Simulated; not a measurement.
Correlation energies from several functionals, in hartree. Species: Cs4+ [Kr] 4d10 5s2 5p3; Hs2+ [Rn] 5f14 6d5 7s1. Method: non-relativistic Kohn-Sham, PBE, spin-polarised, spherical densities, point nucleus; computed with a radial shooting solver on a logarithmic mesh with Libxc functionals. Every spin shell is full or empty, so the densities are truly spherical. Functionals are evaluated on that one density, not self-consistently.

functional     Cs4+     Hs2+
PW92        -5.0575  -11.560
Chachiyo    -4.9929  -11.443
PBE         -2.8091  -6.9925
PBEsol      -3.1782  -7.7721
LYP         -2.6444  -5.8891
AM05        -4.7222  -10.971
revTPSS     -2.8399  -7.0273
r2SCAN      -2.8241  -7.0469
Tao-Mo      -2.7182  -6.8685

Time and hardware: of two timed runs behind this, the shorter took 0.32 s of wall time and the longer 0.54 s, on one thread (processor not recorded).
